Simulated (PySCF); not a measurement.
PBE against CAM-B3LYP for molecules with a metal or metalloid centre: HOMO–LUMO gap of the Kohn–Sham levels.

Values in eV, from PySCF. Where two bases are given, the first is that of PBE. CAM-B3LYP is a level with its own limits.

```json
[
 {"system": "In(H)(Me)2(MeCN) singlet", "basis": "def2-TZVP", "PBE": "3.89", "CAM-B3LYP": "8.46", "PBE − CAM-B3LYP": "-4.56"},
 {"system": "Si(SH)4 singlet", "basis": "def2-TZVP", "PBE": "4.95", "CAM-B3LYP": "9.50", "PBE − CAM-B3LYP": "-4.54"},
 {"system": "Al(H)(Me)2(SH2) singlet", "basis": "def2-TZVP", "PBE": "4.52", "CAM-B3LYP": "9.30", "PBE − CAM-B3LYP": "-4.78"},
 {"system": "Se(OMe)2 singlet", "basis": "def2-TZVP", "PBE": "3.53", "CAM-B3LYP": "8.22", "PBE − CAM-B3LYP": "-4.69"},
 {"system": "Cd(Me)(OH) singlet", "basis": "def2-TZVP", "PBE": "4.69", "CAM-B3LYP": "9.39", "PBE − CAM-B3LYP": "-4.70"},
 {"system": "Ge(Br)2(OH)(NH2) singlet", "basis": "def2-TZVP", "PBE": "4.51", "CAM-B3LYP": "9.23", "PBE − CAM-B3LYP": "-4.71"},
 {"system": "Al(Cl)2(OH)(OH2) singlet", "basis": "def2-TZVP", "PBE": "5.59", "CAM-B3LYP": "10.16", "PBE − CAM-B3LYP": "-4.57"},
 {"system": "B(OEt)(NH2)2 singlet", "basis": "def2-TZVP", "PBE": "5.39", "CAM-B3LYP": "9.78", "PBE − CAM-B3LYP": "-4.38"},
 {"system": "Si(GeH3)2(H)(NMe2) singlet", "basis": "def2-SVP", "PBE": "4.11", "CAM-B3LYP": "8.70", "PBE − CAM-B3LYP": "-4.59"},
 {"system": "OB(O)O[SiH2]O[Si](F)(F)F singlet", "basis": "def2-TZVP", "PBE": "6.58", "CAM-B3LYP": "11.08", "PBE − CAM-B3LYP": "-4.51"},
 {"system": "Ge(Me)(OMe) singlet", "basis": "def2-TZVP", "PBE": "2.84", "CAM-B3LYP": "7.03", "PBE − CAM-B3LYP": "-4.19"},
 {"system": "Be(Me)(SMe) singlet", "basis": "def2-TZVP", "PBE": "4.30", "CAM-B3LYP": "8.61", "PBE − CAM-B3LYP": "-4.31"},
 {"system": "Te(NH2)(SMe) singlet", "basis": "def2-TZVP", "PBE": "3.27", "CAM-B3LYP": "7.37", "PBE − CAM-B3LYP": "-4.10"},
 {"system": "In(H)2(nPr) singlet", "basis": "def2-TZVP", "PBE": "3.72", "CAM-B3LYP": "7.63", "PBE − CAM-B3LYP": "-3.91"},
 {"system": "Ge(Me)(OEt)(NH2)2 singlet", "basis": "def2-SVP", "PBE": "5.65", "CAM-B3LYP": "10.27", "PBE − CAM-B3LYP": "-4.62"},
 {"system": "F[SiH](F)CC[SiH](F)F singlet", "basis": "def2-TZVP", "PBE": "6.91", "CAM-B3LYP": "11.48", "PBE − CAM-B3LYP": "-4.57"},
 {"system": "In(GeH3)(Me)2 singlet", "basis": "def2-TZVP", "PBE": "3.62", "CAM-B3LYP": "7.35", "PBE − CAM-B3LYP": "-3.73"},
 {"system": "Se(F)(SeH) singlet", "basis": "def2-TZVP", "PBE": "3.06", "CAM-B3LYP": "7.75", "PBE − CAM-B3LYP": "-4.69"},
 {"system": "In(CF3)(Cl)2 singlet", "basis": "def2-TZVP", "PBE": "4.24", "CAM-B3LYP": "8.73", "PBE − CAM-B3LYP": "-4.49"},
 {"system": "Bi(Me)(TeH)2 singlet", "basis": "def2-TZVP", "PBE": "2.49", "CAM-B3LYP": "6.06", "PBE − CAM-B3LYP": "-3.57"},
 {"system": "Si(OH)(OMe)(OEt)(NH2) singlet", "basis": "def2-SVP", "PBE": "6.00", "CAM-B3LYP": "10.79", "PBE − CAM-B3LYP": "-4.79"},
 {"system": "Ni(CO)4 singlet", "basis": "def2-TZVP", "PBE": "4.38", "CAM-B3LYP": "9.16", "PBE − CAM-B3LYP": "-4.78"},
 {"system": "Al(OH)2(OSiMe3) singlet", "basis": "def2-SVP", "PBE": "5.50", "CAM-B3LYP": "10.01", "PBE − CAM-B3LYP": "-4.51"},
 {"system": "Al(Cl)(F)(tBu) singlet", "basis": "def2-TZVP", "PBE": "4.94", "CAM-B3LYP": "9.17", "PBE − CAM-B3LYP": "-4.23"}
]
```

Task: What do these rows say about the size and sign of the difference from CAM-B3LYP?

Result: The mean difference from CAM-B3LYP is -4.44 eV (median -4.55) and the mean absolute one 4.44 eV (median 4.55); PBE lies above in 0 and below in 24 of 24 cases. It is closest for Bi(Me)(TeH)2 singlet (-3.57), In(GeH3)(Me)2 singlet (-3.73), In(H)2(nPr) singlet (-3.91) and furthest off for Si(OH)(OMe)(OEt)(NH2) singlet (-4.79), Ni(CO)4 singlet (-4.78), Al(H)(Me)2(SH2) singlet (-4.78).
